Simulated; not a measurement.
One change: `C[S][Mg][NH2]` becomes `C[S][Zn][NH2]`.

PBE0-D4/def2-TZVP geometries, multiplicity 1. Each molecule was computed in one conformer, which needn't be the lowest.

Scalar relativity is left out up to krypton.

```tsv
property	`C[S][Mg][NH2]`
HOMO–LUMO gap (PBE0/def2-TZVPP) / eV	5.41
size of the dipole moment (PBE/def2-TZVPP) / D	1.66
LUMO energy (B3LYP/def2-TZVPP) / eV	-1.27
HOMO energy (ωB97M-V/def2-TZVPP) / eV	-8.58
HOMO–LUMO gap (PBE/def2-TZVPP) / eV	3.39
HOMO–LUMO gap (ωB97M-V/def2-TZVPP) / eV	8.86
```

Q: Give the same properties after the change, and the shifts. (An estimate is asked.)

A: the program gave:
```
                                      property  `C[S][Zn][NH2]`  shift
          HOMO–LUMO gap (PBE0/def2-TZVPP) / eV             6.17   0.76
size of the dipole moment (PBE/def2-TZVPP) / D             1.04  -0.62
           LUMO energy (B3LYP/def2-TZVPP) / eV            -0.78   0.49
         HOMO energy (ωB97M-V/def2-TZVPP) / eV            -8.83  -0.25
           HOMO–LUMO gap (PBE/def2-TZVPP) / eV             4.19   0.80
       HOMO–LUMO gap (ωB97M-V/def2-TZVPP) / eV             9.82   0.96
```

With PBE0 the HOMO falls by 0.24 eV and the LUMO rises by 0.53 eV, so the gap widens by about 0.77 eV. PBE moves the HOMO by -0.39 eV and ωB97M-V by -0.25 eV. Dipoles are sizes alone; their direction can turn.

B3LYP here is the variant with VWN-RPA as its local correlation; programs differ in this.

Positive LUMOs are unbound, so they and the gaps depend on the basis.

Wall-clock times of runs on species here (9 atoms): PBE0-D4/def2-TZVPP single point (2 runs), 3.1 s each; B97M-V/def2-TZVPP single point (2 runs), 9 to 11 s each; wB97M-V/def2-TZVPP single point (2 runs), 11 to 15 s each; PBE0-D4/def2-TZVP relaxation (2 runs), 22 to 47 s each; PBE0-D4/def2-TZVP vibrational analysis (2 runs), 2 to 2.2 min each. They ran on 2 to 4 threads of Arm Neoverse V1 (where recorded). Some hosts were shared, and the program was a development build.
